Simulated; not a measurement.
A set of 12 reactions (group exchange), with CCSD(T)/CBS values in kJ/mol:

```tsv
reaction	ΔE
`B/C(C)=C/C` + `BrCBr` → `BCBr` + `C/C=C(\C)Br`	-22.3
`C=C[SiH2][SiH2]F` + `FCC(F)Cl` → `C=C[SiH2][SiH2]Cl` + `FCC(F)F`	23.3
`C#[C][GeH2][Cl]` + SiH₄ → `C#[C][GeH2][SiH3]` + HCl	50.8
`C/C=N\[SiH3]` + `C[SiH2][SiH](N)O` → `N[SiH](O)[SiH2][SiH3]` + `C/C=N/C`	73.0
`OC[CH2][InH2]` + `CCCCCC` → `CCCCCCCCO` + `[InH3]`	47.5
`CC(=O)[SiH3]` + `BB` → `BBC(C)=O` + SiH₄	-28.1
`CC1NB1N` + `CC(C)(C)S` → `CC1NB1S` + `CC(C)(C)N`	43.0
`CCCCC(C)CC` + `B1CO[SiH2]1` → `CC1B[SiH2]O1` + `CCCC(C)CC`	-12.6
`CC#[C][SnH3]` + `C=NC(=N)OC` → `CO[C](=N)[SnH3]` + `C=NC#CC`	84.6
`C[Te]C(F)(F)F` + `C#C[SiH3]` → `C#C[SiH2][Te]C` + `FC(F)F`	-115.3
`[BH2][GeH2][SiH2][SiH3]` + `C=O` → `[BH2][GeH2][CH]=O` + `[SiH3][SiH3]`	53.7
`C[O][GeH]([Cl])[O][SiH3]` + CH₄ → SiH₄ + `C[O][GeH]([Cl])[O]C`	204.5
```

Gas-phase electronic energies from the program, PBE0-D4/def2-TZVP geometries. CCSD(T)/CBS adds triple-zeta CCSD(T) − MP2 to the extrapolated MP2 energy (def2 sets, frozen cores). This one scheme is used for every species. Double bonds are as drawn, so ΔE can hold a change between cis and trans. DFT in def2-TZVPP. B3LYP here is the variant with VWN-RPA as its local correlation; programs differ in this. Elements past krypton have def2 core potentials. For Br, Ge, In, Sn, Te outer-core shells are correlated without core-valence functions, which leaves a few kJ/mol of doubt a bond. Scalar relativity is left out up to krypton. Each species was taken in one conformer, which may not be the lowest. Close contacts that the SMILES don't draw, and that count in the energies: Br···B 2.32 Å in `BCBr`; In···O 2.48 Å in `OC[CH2][InH2]`.

(1) Give the mean, mean absolute and largest difference (level minus CCSD(T)/CBS, kJ/mol) for: r2SCAN-D4, PBE0-D4, B3LYP-D4, ωB97X-V, ωB97M-V, B2PLYP, r2SCAN, B3LYP, MP2/def2-TZVPP, CCSD/def2-TZVPP, HF/def2-QZVPP, MP2/def2-QZVPP, SCS-MP2/def2-QZVPP, HF/CBS(def2). (Best estimate.)

The largest T1 diagnostic in the set is 0.019, for `BBC(C)=O` (customary mark 0.02).

CCSD(T)/CBS is a level of theory with its own doubt, and the functionals carry their triple-zeta basis error, so these figures describe this set and don't rank the functionals.

## Answers

(1) The calculation gave: 
```json
{"level": "r2SCAN-D4", "mean": "-4.3", "mean absolute": "5.6", "largest": "-15.6"}
{"level": "PBE0-D4", "mean": "-6.3", "mean absolute": "6.7", "largest": "-14.5"}
{"level": "B3LYP-D4", "mean": "-2.5", "mean absolute": "6.0", "largest": "-18.0"}
{"level": "ωB97X-V", "mean": "-1.8", "mean absolute": "5.2", "largest": "-14.1"}
{"level": "ωB97M-V", "mean": "-0.1", "mean absolute": "4.3", "largest": "-10.3"}
{"level": "B2PLYP", "mean": "-1.4", "mean absolute": "4.7", "largest": "-8.8"}
{"level": "r2SCAN", "mean": "-4.4", "mean absolute": "6.0", "largest": "-15.7"}
{"level": "B3LYP", "mean": "-3.4", "mean absolute": "7.8", "largest": "-17.9"}
{"level": "MP2/def2-TZVPP", "mean": "0.8", "mean absolute": "3.3", "largest": "-10.1"}
{"level": "CCSD/def2-TZVPP", "mean": "-1.0", "mean absolute": "3.3", "largest": "-10.5"}
{"level": "HF/def2-QZVPP", "mean": "2.2", "mean absolute": "12.9", "largest": "-30.5"}
{"level": "MP2/def2-QZVPP", "mean": "2.0", "mean absolute": "4.0", "largest": "-10.0"}
{"level": "SCS-MP2/def2-QZVPP", "mean": "2.3", "mean absolute": "3.8", "largest": "11.3"}
{"level": "HF/CBS(def2)", "mean": "2.3", "mean absolute": "12.9", "largest": "-30.6"}
```

Wall times of runs on species here (2 to 27 atoms): PBE0-D4/def2-TZVPP single point (46 runs), 0.2 to 12 s each on 2 to 6 threads, plus one NVIDIA H100 GPU for 7 of the runs; B3LYP-D4/def2-TZVPP single point (46 runs), 0.25 to 14 s each on 2 to 6 threads, plus one NVIDIA H100 GPU for 7 of the runs; wB97X-V/def2-TZVPP single point (46 runs), 0.6 to 17 s each on 2 to 6 threads, plus one NVIDIA H100 GPU for 7 of the runs; wB97M-V/def2-TZVPP single point (46 runs), 0.8 to 21 s each on 2 to 6 threads, plus one NVIDIA H100 GPU for 7 of the runs; PBE0-D4/def2-TZVP relaxation (46 runs), 0.65 s to 3.1 min each on 2 to 6 threads, plus one NVIDIA H100 GPU for 7 of the runs; PBE0-D4/def2-TZVP vibrational analysis (29 runs), 1.5 s to 6.1 min each on 2 to 4 threads. They ran on various AMD EPYC, Arm Neoverse and Intel Xeon processors (where recorded). Some hosts and some GPUs were shared, so the times are rough. The program was a development build.
